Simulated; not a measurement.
`CCCCC(C)Cl` + `[OH][SnH3]` → `CC[O][SnH3]` + `CCC(C)Cl`  (substitution at a C–C bond)

Calculated with an electronic-structure code (gas phase, PBE0-D4/def2-TZVP geometries, no zero-point term in ΔE). CCSD(T)/CBS is the MP2 limit (def2-TZVPP, def2-QZVPP) plus CCSD(T) − MP2 in def2-TZVPP, frozen cores. Functionals use def2-TZVPP. def2 core potentials past Kr. For Sn outer-core shells are correlated without core-valence functions, which leaves a few kJ/mol of doubt a bond. One conformer a species, not always the lowest.

**Question.** Is it downhill or uphill in electronic energy at CCSD(T)/CBS, and by how much? (An estimate is asked.)

**Answer.** Computed: Uphill: ΔE = +9.9 kcal/mol.

**Question.** What do these levels give: PBE-D4, r2SCAN, CAM-B3LYP, HF/def2-SVP, CCSD(T)/def2-SVP, SCS-MP2/def2-TZVPP? (Best estimate.)

**Answer.** The program gave: PBE-D4 8.7, r2SCAN 8.4, CAM-B3LYP 7.8, HF/def2-SVP 4.6, CCSD(T)/def2-SVP 7.3, SCS-MP2/def2-TZVPP 9.7 kcal/mol.

Largest T1 diagnostic among the species: 0.014.

In def2-TZVPP, CCSD(T) changes the Hartree–Fock value by +2.7 kcal/mol (the triples alone add +0.1 kcal/mol) and MP2 changes it by +3.9 kcal/mol. From PBE to PBE0 (25 % exact exchange), in def2-TZVPP and without D4, ΔE moves by +0.8 kcal/mol. Leaving LDA and LC-ωPBE aside and taking each functional with its dispersion term where it has one, the values, not all of them listed here, spread over 2.7 kcal/mol, from BLYP-D4 to PBE-QIDH. LDA lies +1.2 kcal/mol from PBE without D4.

Wall-clock times of runs on species here (6 to 20 atoms): BLYP-D4/def2-TZVPP single point (4 runs), 0.65 to 4.3 s each on 2 to 4 threads, plus one NVIDIA H100 GPU for one of the runs; PBE0-D4/def2-TZVP vibrational analysis (3 runs), 21 s to 3.1 min each on 4 threads. They ran on various AMD EPYC and Arm Neoverse processors. The hosts and some GPUs were shared, so the times are rough. The program was a development build.
